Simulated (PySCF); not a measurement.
Several molecules and their computed UV-vis stick spectra, shuffled. Theory: TDDFT B3LYP/def2-SVPD, vertical, gas phase, core orbitals frozen in the response in PySCF 2.14.0, density-fitted response routines. Geometries: GFN2-xTB; one conformer of each isolated species. Triplets are in the Tamm–Dancoff approximation.

A. `p1ccc(pc1F)F`
B. `ClC[C@H]1CCO1`
C. `O=CCCCCl`

Lowest singlet levels (six at most, fewer where fewer were computed) with oscillator strengths:

1. 4.37 eV (f 0.000); 6.27 eV (f 0.001); 6.36 eV (f 0.002); 6.90 eV (f 0.016); 7.02 eV (f 0.005); 7.34 eV (f 0.002); T1 3.78 eV
2. 6.43 eV (f 0.017); 6.88 eV (f 0.011); 7.26 eV (f 0.004); 7.34 eV (f 0.003); 7.37 eV (f 0.009); 7.44 eV (f 0.002); T1 6.11 eV
3. 3.98 eV (f 0.009); 4.35 eV (f 0.011); 4.61 eV (f 0.047); 4.69 eV (f 0.004); 5.22 eV (f 0.235); 5.29 eV (f 0.234); T1 2.85 eV

Question: Which spectrum belongs to which structure?

Answer: 1 = C, 2 = B, 3 = A.
- A: S1 at 3.98 eV, HOMO→LUMO (40%), HOMO-1→LUMO (26%), HOMO→LUMO+1 (22%); Löwdin shares by element: HOMO carbon 43% or more, phosphorus 27% or more (atoms not listed hold the other 30%); LUMO phosphorus 39%, carbon 37% or more (atoms not listed hold the other 24%); HOMO -7.32 and LUMO -2.62 eV; point group Cs.
- B: S1 at 6.43 eV, HOMO→LUMO (96%); Löwdin shares by element: HOMO oxygen 54%, carbon 23% or more (atoms not listed hold the other 22%); LUMO chlorine 43%, carbon 24% or more, oxygen 10% (atoms not listed hold the other 23%); HOMO -7.36 and LUMO 0.09 eV.
- C: S1 at 4.37 eV, HOMO→LUMO (98%); S1 has the pattern of n→π* at C=O; HOMO -7.49 and LUMO -1.23 eV.

Time and hardware: 3 timed runs behind this (TDDFT B3LYP/def2-SVPD; inputs of 10 to 13 atoms) took 22 to 52 s of wall time each, on one thread of Arm Neoverse V2 (where recorded). Some hosts were shared with other jobs.
